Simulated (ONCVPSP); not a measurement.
PBE ONCV dataset for caesium (Cs), scalar-relativistic all-electron reference.

Cs, optimised norm-conserving Vanderbilt (ONCV), made with ONCVPSP 4.0.1 (PBE, scalar-relativistic). Core [Kr] 4d10, reference 5s2 5p6 6s0.75 6p0.25. Waves: 5s+6s: rc 2.80 bohr, ncon 3, nbas 7, qcut 4.7 1/bohr, 3 projectors, debl 2.7 Ha; 5p+6p: rc 3.35 bohr, ncon 4, nbas 7, qcut 3.5 1/bohr, 2 projectors; d scattering state at 0.41 Ha: rc 3.00 bohr, ncon 4, nbas 7, qcut 3.1 1/bohr, 2 projectors, debl 3.4 Ha. Local part: polynomial inside 1.75 bohr (lpopt 1, dvloc0 6 Ha). Core correction: Teter function, fcfact 2.25, rcfact 1.65.

In the d channel the program set the typed energies aside and used 0.050, 3.450 Ha.

All-electron outer shells of the reference configuration (PBE, scalar-relativistic, ld1.x):

```json
{"shell": "4d", "level (eV)": "-74.58", "outermost node (bohr)": "0.33", "outermost maximum (bohr)": "0.72"}
{"shell": "5s", "level (eV)": "-27.06", "outermost node (bohr)": "0.82", "outermost maximum (bohr)": "1.54"}
{"shell": "5p", "level (eV)": "-13.84", "outermost node (bohr)": "0.89", "outermost maximum (bohr)": "1.79"}
{"shell": "6s", "level (eV)": "-2.25", "outermost node (bohr)": "2.11", "outermost maximum (bohr)": "4.74"}
{"shell": "6p", "level (eV)": "-0.90", "outermost node (bohr)": "2.60", "outermost maximum (bohr)": "6.72"}
```

Does the generator finish with these settings?

Yes, a potential is produced and its reference levels are reproduced.

Estimate the cutoffs (Ha) at which the residual kinetic energy of the hardest occupied pseudo-wave falls to 1 and 0.1 mHa per electron.

6.5 Ha and 8.1 Ha.

Does the potential have ghost states?

No bound ghost flagged; no localised positive-energy state flagged.

Which valence shell sets the plane-wave cutoff?

5s: 7 Ha for 1 mHa per electron, against 5 Ha for 6s.

Tests: 5s2 5p6 6s1 6p0; 5s2 5p6 6s0 6p0; 5s2 5p6 6s0.5 6p0; 5s2 5p5 6s1 6p0. Which has the largest error in its energy relative to the reference configuration, and how large is it?

5s2 5p5 6s1 6p0, with -48 meV (all-electron minus pseudo) on +17.53 eV.

Run time: the ONCVPSP run behind this took 5.7 s (wall time) on one thread (processor not recorded).
